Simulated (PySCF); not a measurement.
# Calibrating a computed adiabatic ionisation energy

These are calculated values, ωB97X-D3(BJ)/ma-def2-SVP in PySCF (grid level 2) at geometries from PBE0-D3(BJ)/def2-SVP. The prefix ma- adds one diffuse s and one diffuse p function on all atoms but H. Zero-point energies come from unscaled GFN2-xTB harmonic frequencies. These were taken at the GFN2-xTB minima.

```json
{"molecule": "N-methyldiphenylamine, `CN(c1ccccc1)c1ccccc1` (C13H13N)", "computed / eV": "7.11", "measured / eV": "6.94"}
{"molecule": "2,5-dimethylaniline, `Cc1ccc(C)c(N)c1` (C8H11N)", "computed / eV": "7.29", "measured / eV": "7.20"}
{"molecule": "`CC1CCN(C)CC1` (C7H15N)", "computed / eV": "7.39", "measured / eV": "7.79"}
{"molecule": "`COc1cccc2ccccc12` (C11H10O)", "computed / eV": "7.50", "measured / eV": "?"}
{"molecule": "`C1=CCC=CC1` (C6H8)", "computed / eV": "8.65", "measured / eV": "8.82"}
{"molecule": "di-tert-butyl ether, `CC(C)(C)OC(C)(C)C` (C8H18O)", "computed / eV": "8.85", "measured / eV": "8.88"}
{"molecule": "`CC(C)(C)c1ccc(C(=O)O)cc1` (C11H14O2)", "computed / eV": "8.88", "measured / eV": "8.94"}
```

Problem. Fit a straight line to the complete rows and predict the measured value of 1-methoxynaphthalene, `COc1cccc2ccccc12` (C11H10O).

Solution. measured = -0.266 + 1.041·computed (6 points, rms 0.18 eV, correlation 0.976). At 7.50 this gives 7.54 eV; the measured value is 7.70 eV, so the fit is off by 0.16.

Measured values: NIST Chemistry WebBook, evaluated or the median of agreeing entries.

(1-methoxynaphthalene) Structures, frequencies and single points took 10 min of wall time on 1 thread of Arm Neoverse V2 (shared host), launched as `OMP_NUM_THREADS=1 python redox_run.py task.json out`.
